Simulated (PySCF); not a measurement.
# Spin states and ions at one geometry of [Tl(CCH)2]−

PySCF 2.14.0, RKS PBE0, Tl def2-SVP with ECP60, C def2-SVP, H def2-SVP; non-relativistic Hamiltonian with scalar-relativistic core potentials where named; density fitting; no spin-orbit coupling; singlets restricted, open shells unrestricted. The geometry is relaxed for charge -1, singlet, vacuum:

```xyz
7

Tl   -0.4019   -1.8898    0.0000
C    -0.0627   -0.2949    1.7893
C     0.0680    0.3198    2.8499
H     0.1879    0.8835    3.7588
C    -0.0627   -0.2949   -1.7893
C     0.0680    0.3198   -2.8499
H     0.1879    0.8835   -3.7588
```

Energies count from the relaxed state; an electron taken off or put on is at rest in vacuum. Charges and spins are Mulliken's.

```tsv
state	energy (eV)	spin squared	charge on Tl1 (e)	spin on Tl1 (e)	dipole about the centre of mass (D)
charge -1, singlet, vacuum	0.00	0.00	0.06	0.00	4.29
charge -1, triplet, vacuum	2.63	2.00	-0.17	1.51	3.93
```

**Question.** What does the state charge 0, doublet, vacuum give?

**Answer.** energy (eV) 3.27, spin squared 0.76, charge on Tl1 (e) 0.57, spin on Tl1 (e) 0.43, dipole about the centre of mass (D) 2.83.

With an electron taken off (doublet) the charges change, summed by element, by Tl +0.51 e, C +0.33 e, H +0.16 e. The vertical ionisation energy is 3.27 eV, against −ε(HOMO) = 1.47 eV of the relaxed state. The level lies 1.8 eV too high, as is usual for semilocal functionals and global hybrids, which keep a self-interaction error.

Open shells may have lower solutions than those found. The basis has no diffuse functions, which an anion needs.

Run times: 4 timed runs behind this (inputs of 7 atoms) needed 2.8 to 63 s of wall time each, on 2 threads of Arm Neoverse V2. The hosts were shared with other jobs.
